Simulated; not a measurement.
Reactions of `[NH2][Sn][NH2]`.

Calculated with an electronic-structure code (gas phase, PBE0-D4/def2-TZVP geometries, no zero-point term in ΔE). CCSD(T)/CBS is the MP2 limit (def2-TZVPP, def2-QZVPP) plus CCSD(T) − MP2 in def2-TZVPP, frozen cores. This one scheme is used for every species. Elements past krypton have def2 core potentials. For Sn outer-core shells are correlated without core-valence functions, which leaves a few kJ/mol of doubt a bond. One conformer a species, not always the lowest.

**Question.** Order these by ΔE at CCSD(T)/CBS, lowest first. (Best estimate.)
A. `[NH2][Sn][NH2]` + `[NH2][AlH][N]([SiH3])[SiH3]` → `[NH2][Sn][N]([SiH3])[SiH3]` + `[NH2][AlH][NH2]`
B. `[NH2][Sn][NH2]` + `CC` → `C[CH2][Sn][NH2]` + NH₃
C. `[NH2][Sn][NH2]` + HCl → `[NH2][Sn][Cl]` + NH₃
D. `[NH2][Sn][NH2]` + `O[SiH3]` → `[NH2][Sn][O][SiH3]` + NH₃

**Answer.** C (-26.1 kcal/mol), D (-14.2 kcal/mol), A (-2.9 kcal/mol), B (+16.2 kcal/mol).

Largest T1 diagnostic: 0.016, for `[NH2][Sn][O][SiH3]`.

Wall times of runs on species here: CCSD(T)/def2-QZVPP single point (4 runs), 0.95 s to 8.8 min each. They ran on 2 to 4 threads of AMD EPYC 7R13 or Intel Xeon Platinum 8259CL (where recorded). Some shared hosts; development build.
